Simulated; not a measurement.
A set of 12 reactions (substitution), with CCSD(T)/CBS values in kJ/mol:

```json
{"reaction": "`CC(C)(C)O` + NH₃ → `CC(C)(C)N` + H₂O", "ΔE": "-5.3"}
{"reaction": "`O=C([SiH3])O[SiH2]F` + H₂S → `O=C([SiH3])S` + `O[SiH2]F`", "ΔE": "11.9"}
{"reaction": "`N=COC[SeH]` + CH₃NH₂ → `CNC[SeH]` + `N=CO`", "ΔE": "-35.9"}
{"reaction": "`CC(N)CN` + H₂S → `CC(N)S` + CH₃NH₂", "ΔE": "26.2"}
{"reaction": "`C=[C](F)[SnH2][CH3]` + `[SiH3]S` → `C=C(F)S[SiH3]` + `[CH3][SnH3]`", "ΔE": "28.4"}
{"reaction": "`C[O][GaH][O]C` + `[CH3][SnH]([OH])[OH]` → `C[O][SnH]([CH3])[OH]` + `C[O][GaH][OH]`", "ΔE": "1.2"}
{"reaction": "`C=[C](F)[SnH2][CH3]` + `N[SiH3]` → `C=C(F)N[SiH3]` + `[CH3][SnH3]`", "ΔE": "9.9"}
{"reaction": "`CC1OC[SiH2]1` + H–F → `FC1OC[SiH2]1` + CH₄", "ΔE": "22.0"}
{"reaction": "`[SiH3]C1N[SiH2]1` + NH₃ → `NC1N[SiH2]1` + SiH₄", "ΔE": "65.6"}
{"reaction": "`C/C(F)=C(\\F)C(F)(F)F` + `C/N=C/[SeH]` → `C/N=C\\[Se]C` + `F/C=C(\\F)C(F)(F)F`", "ΔE": "8.0"}
{"reaction": "`[CH3][GaH][C](=N)F` + `O[SiH3]` → `N=C(F)O[SiH3]` + `[CH3][GaH2]`", "ΔE": "43.6"}
{"reaction": "`F[CH]([GaH2])B[SiH3]` + `BO` → `BOC(F)B[SiH3]` + `[GaH3]`", "ΔE": "118.4"}
```

Program: an electronic-structure code. Geometries: PBE0-D4/def2-TZVP. ΔE: electronic, gas phase. CCSD(T)/CBS is the MP2 limit (def2-TZVPP, def2-QZVPP) plus CCSD(T) − MP2 in def2-TZVPP, frozen cores. This one scheme is used for every species. Double bonds are as drawn, so ΔE can hold a change between cis and trans. DFT in def2-TZVPP. B3LYP here is the variant with VWN-RPA as its local correlation; programs differ in this. def2 core potentials past Kr. For Ga, Se, Sn outer-core shells are correlated without core-valence functions, which leaves a few kJ/mol of doubt a bond. Scalar relativity is left out up to krypton. Each species was taken in one conformer, which may not be the lowest.

Task: Give the mean, mean absolute and largest difference (level minus CCSD(T)/CBS, kJ/mol) for: r2SCAN-D4, PBE0-D4, B3LYP-D4, ωB97M-V, PBE0, B3LYP, HF/def2-TZVPP, MP2/def2-TZVPP, SCS-MP2/def2-TZVPP, CCSD(T)/def2-TZVPP, HF/def2-QZVPP, SCS-MP2/def2-QZVPP, MP2/CBS(def2), CCSD/CBS(def2). (An estimate is asked.)

Result: the program gave:
```
             level   mean  mean absolute  largest
         r2SCAN-D4   -4.8            8.4    -20.1
           PBE0-D4   -4.6            7.2    -19.9
          B3LYP-D4   -5.6            7.8    -15.7
           ωB97M-V   -3.3            6.9    -13.5
              PBE0   -5.4            7.9    -20.3
             B3LYP   -7.0           10.6    -24.7
     HF/def2-TZVPP  -11.5           19.4    -93.8
    MP2/def2-TZVPP   -0.3            3.2      8.5
SCS-MP2/def2-TZVPP   -2.3            3.1    -13.1
CCSD(T)/def2-TZVPP   -1.0            3.5     -6.7
     HF/def2-QZVPP  -11.6           19.4    -95.1
SCS-MP2/def2-QZVPP   -1.9            2.0    -11.4
     MP2/CBS(def2)    0.7            4.6     13.7
    CCSD/CBS(def2)   -1.0            2.5    -14.1
```

The largest T1 diagnostic in the set is 0.017, for `O=C([SiH3])S` (customary mark 0.02).

CCSD(T)/CBS is a level of theory with its own doubt, and the functionals carry their triple-zeta basis error, so these figures describe this set and don't rank the functionals.

Wall times of runs on species here (2 to 16 atoms): PBE0-D4/def2-TZVPP single point (43 runs), 0.15 to 47 s each on 2 to 8 threads, plus one NVIDIA H100 GPU for 2 of the runs; r2SCAN-D4/def2-TZVPP single point (43 runs), 0.45 to 29 s each on 2 to 8 threads, plus one NVIDIA H100 GPU for 2 of the runs; wB97M-V/def2-TZVPP single point (43 runs), 0.55 to 26 s each on 2 to 8 threads, plus one NVIDIA H100 GPU for 2 of the runs; CCSD(T)/def2-QZVPP single point (11 runs), 0.75 s to 9.2 min each on 2 to 4 threads, plus one NVIDIA H100 GPU for one of the runs; PBE0-D4/def2-TZVP relaxation (43 runs), 0.6 s to 2.2 min each on 2 to 8 threads, plus one NVIDIA H100 GPU for 4 of the runs; CCSD(T)/def2-TZVPP single point (43 runs), 0.25 s to 19 min each on 2 to 8 threads, plus one NVIDIA H100 GPU for 4 of the runs. They ran on various AMD EPYC, Arm Neoverse and Intel Xeon processors (where recorded). Some hosts and some GPUs were shared with other jobs. The program was a development build.
